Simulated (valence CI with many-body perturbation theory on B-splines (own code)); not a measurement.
## Which ion has this spectrum?

A relativistic CI+MBPT calculation for an atom or ion with 5 electrons gives these levels (eV):

```
  J  Parity      E     g
1/2     odd      0  0.52
1/2    even    485  1.87
3/2     odd  12669  1.24
3/2    even  12952  1.56
5/2    even  12984  1.22
3/2    even  13144  0.91
1/2    even  13151  1.27
3/2     odd  13629  1.25
5/2    even  25663  1.36
1/2    even  25877  1.85
3/2    even  25880  1.12
3/2     odd  26188  1.39
5/2     odd  26197  1.10
1/2     odd  26320  0.52
```

The energies are calculated, and their last digits are not significant.

(1) Which is it?
A. Fl109+
B. Ts112+
C. Rg106+
D. Cn107+

Answers

(1) A. Fl109+, ground level (2s^2 2p1/2) J=1/2.

Time and hardware: the run behind this needed 2.1 min of wall time on one thread of Arm Neoverse V1. The host was shared with other jobs.
